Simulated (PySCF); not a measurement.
PySCF was given this input:
```python
from pyscf import gto, scf, dft

mol = gto.M(
    atom='''
C    -0.02533349   -0.75783853    0.94342053
C    -0.00802865    0.60486190    0.84022569
C     0.00230685   -0.80474510   -0.64553953
C     0.01991368    0.73726238   -0.65092230
H    -0.01158461    1.42895093    1.56860418
H    -0.88380700   -1.24413323   -1.13304446
H     0.89493994   -1.26433309   -1.10150643
H     0.92355016    1.19102984   -1.11280146
H    -0.85624889    1.21124164   -1.14435815
''',
    basis='def2-svpd',
    charge=-1,
    verbose=4,
    max_memory=1800,
)

mf = dft.RKS(mol)
mf.xc = 'camb3lyp'
mf = mf.density_fit(auxbasis='def2-universal-jkfit')
mf.kernel()
```

Problem. Estimate the total energy that DF-CAMB3LYP/def2-SVPD (PySCF) returns for this input.

Solution. -155.1120 Eh

Problem. Give the nuclear repulsion energy at the level DF-CAMB3LYP/def2-SVPD.

Solution. 104.7868 Eh

Problem. Give the HOMO energy at the level DF-CAMB3LYP/def2-SVPD.

Solution. -0.59 eV
